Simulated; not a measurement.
Consider the ligand exchange at the In–N bond: `CC(C)[NH][InH][Cl]` + ethylmethylamine → `CC[N](C)[InH][Cl]` + `CC(C)N`.

Computed with an electronic-structure code on PBE0-D4/def2-TZVP structures; ΔE is electronic, products minus reactants. CCSD(T)/CBS adds triple-zeta CCSD(T) − MP2 to the extrapolated MP2 energy (def2 sets, frozen cores). Functionals use def2-TZVPP. B3LYP here is the variant with VWN-RPA as its local correlation; programs differ in this. def2 core potentials past Kr. For In outer-core shells are correlated without core-valence functions, which leaves a few kJ/mol of doubt a bond. Each species was taken in one conformer, which may not be the lowest.

| level | ΔE (kJ/mol) | difference from CCSD(T)/CBS |
| --- | --- | --- |
| PBE-D4 | 3.8 | 0.6 |
| r2SCAN-D4 | 6.0 | 2.8 |
| ωB97X-V | 6.3 | 3.1 |
| ωB97M-V | 6.3 | 3.1 |
| B2PLYP | 5.2 | 2.0 |
| PBE | 5.5 | 2.3 |
| PBE0 | 7.2 | 4.0 |
| B3LYP | 7.0 | 3.8 |
| HF/def2-TZVPP | 12.0 | 8.8 |
| SCS-MP2/def2-TZVPP | 3.9 | 0.7 |
| CCSD/def2-TZVPP | 5.0 | 1.8 |
| MP2/def2-QZVPP | 2.3 | -0.9 |
| SCS-MP2/def2-QZVPP | 3.7 | 0.5 |
| HF/CBS(def2) | 11.9 | 8.7 |
| MP2/CBS(def2) | 2.3 | -0.9 |
| CCSD/CBS(def2) | 4.8 | 1.6 |
| CCSD(T)/CBS | 3.2 | 0 |

Largest T1 diagnostic among the species: 0.015.

In def2-TZVPP, CCSD(T) changes the Hartree–Fock value by −8.5 kJ/mol (the triples alone add −1.5 kJ/mol) and MP2 changes it by −9.5 kJ/mol.

CCSD(T)/CBS has its own doubt, a few kJ/mol and more with outer-core shells, so smaller differences from it don't rank the levels.

Wall-clock times of runs on species here (13 to 15 atoms): PBE-D4/def2-TZVPP single point (4 runs), 2.1 to 14 s each on 2 to 4 threads, plus one NVIDIA H100 GPU for 2 of the runs; PBE0-D4/def2-TZVP vibrational analysis (2 runs), 1.7 to 2 min each on 4 threads. They ran on AMD EPYC 7R13 or Arm Neoverse V2 (where recorded). Some hosts and some GPUs were shared, so the times are rough. The program was a development build.
